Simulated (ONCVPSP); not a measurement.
## PBEsol ONCV dataset for terbium, scalar-relativistic all-electron reference.

ONCVPSP 4.0.1 input, shortened (lines: element, Z, core and valence counts, functional; n l f; lmax; l rc ep ncon nbas qcut; lloc lpopt rc5 dvloc0; l nproj debl; icmod fcfact rcfact), PBEsol, scalar-relativistic:

```
  Tb 65.00    9    4  -116133      upf
    1    0    2.00
    2    0    2.00
    2    1    6.00
    3    0    2.00
    3    1    6.00
    3    2   10.00
    4    0    2.00
    4    1    6.00
    4    2   10.00
    4    3    9.00
    5    0    2.00
    5    1    6.00
    6    0    2.00
    3
    0    2.40    0.00    4    7    4.10
    1    1.50    0.00    4    7    5.90
    2    2.45    0.29    3    8    3.70
    3    0.75    0.00    5   10   24.70
    4    5    0.60   -1.00
    0    3    1.60
    1    2    2.00
    2    1    1.20
    3    2    3.30
    1    0.70    0.00
```

All-electron outer shells of the reference configuration (PBEsol, scalar-relativistic, ld1.x):

```json
{"shell": "5s", "level (eV)": "-47.52", "outermost node (bohr)": "0.64", "outermost maximum (bohr)": "1.18"}
{"shell": "5p", "level (eV)": "-24.85", "outermost node (bohr)": "0.69", "outermost maximum (bohr)": "1.35"}
{"shell": "6s", "level (eV)": "-3.72", "outermost node (bohr)": "1.60", "outermost maximum (bohr)": "3.49"}
{"shell": "4f", "level (eV)": "-3.07", "outermost node (bohr)": "–", "outermost maximum (bohr)": "0.56"}
```

(1) Is a potential produced?

Answers

(1) No. ONCVPSP 4.0.1 stopped with "sratom123: lschfb convergence ERROR n,l,iter= 4 3 4": the all-electron bound-state solver failed for one shell.

Time and hardware: the ONCVPSP run behind this lasted 0.05 s of wall time on one thread (processor not recorded).
